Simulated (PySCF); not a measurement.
Isomers of C2H5B. Isolated molecules, 0 K electronic values unless said otherwise. One relaxed conformer stands for each flexible species; it need not be the lowest. Strings in code marks are SMILES.

The LUMO from two functionals at the same geometries (B3LYP-D3(BJ)/def2-TZVP), both in PySCF: PBE-D3(BJ)/def2-TZVP and B3LYP-D3(BJ)/def2-TZVP. B3LYP has the VWN-RPA correlation part, as in Gaussian. 

```
species      B3LYP-D3(BJ)/def2-TZVP (eV)
-----------  ---------------------------
`B=CC`                             -1.60
`BC=C`                             -2.30
`B1CC1`                            -1.51
```

Q: What does PBE-D3(BJ)/def2-TZVP give for each?

A: 
- `B=CC`: -2.37
- `BC=C`: -3.10
- `B1CC1`: -2.31
Over these rows, drawn at random from the members with no instability flagged (it was tested for open shells, ions and some series alone), PBE minus B3LYP-D3(BJ): mean -0.79 eV, from -0.80 eV to -0.77 eV.
